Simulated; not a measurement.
C2H6AlN can be A, `CC#[N+][AlH3-]`, or B, `[CH3][AlH][CH]=N`.

Gas-phase electronic energies from the program, PBE0-D4/def2-TZVP geometries. CCSD(T)/CBS is the MP2 limit (def2-TZVPP, def2-QZVPP) plus CCSD(T) − MP2 in def2-TZVPP, frozen cores. Functionals use def2-TZVPP. One conformer a species, not always the lowest.

(1) Which isomer does CCSD(T)/CBS put lower? Give the gap. (An estimate is asked.)

(2) Give E(B) − E(A) in kcal/mol with r2SCAN-D4, MP2/def2-TZVPP, LDA (SPW92), CCSD(T)/def2-SVP, CCSD(T)/def2-TZVPP, CCSD/def2-TZVPP, B2PLYP. (An estimate is asked.)

(3) Does the order hold for the free energy at 298.15 K (harmonic terms from PBE0-D4)? (Best estimate.)

Largest T1 diagnostic: 0.012.

Answers

(1) The calculation gave: A, by 8.4 kcal/mol.

(2) The program gave: r2SCAN-D4 8.6, MP2/def2-TZVPP 11.8, LDA (SPW92) 5.8, CCSD(T)/def2-SVP 15.0, CCSD(T)/def2-TZVPP 10.0, CCSD/def2-TZVPP 10.4, B2PLYP 10.7. None reverses the order clearly.

(3) The calculation gave: Yes: G(B) − G(A) = +10.9 kcal/mol, for one conformer each. Modes under 60 cm⁻¹, often nearly free rotors, make the harmonic entropy too high.

From r2SCAN to r2SCAN0 (25 % exact exchange), in def2-TZVPP and without D4, E(B) − E(A) moves by −0.8 kcal/mol. In def2-TZVPP, CCSD(T) changes the Hartree–Fock value by −5.7 kcal/mol (the triples alone add −0.4 kcal/mol) and MP2 changes it by −3.9 kcal/mol.

Wall-clock times of runs on species here (10 atoms): PBE0-D4/def2-TZVPP single point (2 runs), 2.4 to 2.6 s each; PBE0-D4/def2-TZVP vibrational analysis (2 runs), 1.7 to 2 min each. They ran on 2 threads of AMD EPYC 7R13 or Arm Neoverse V2. The hosts were shared, so the times are rough. The program was a development build.
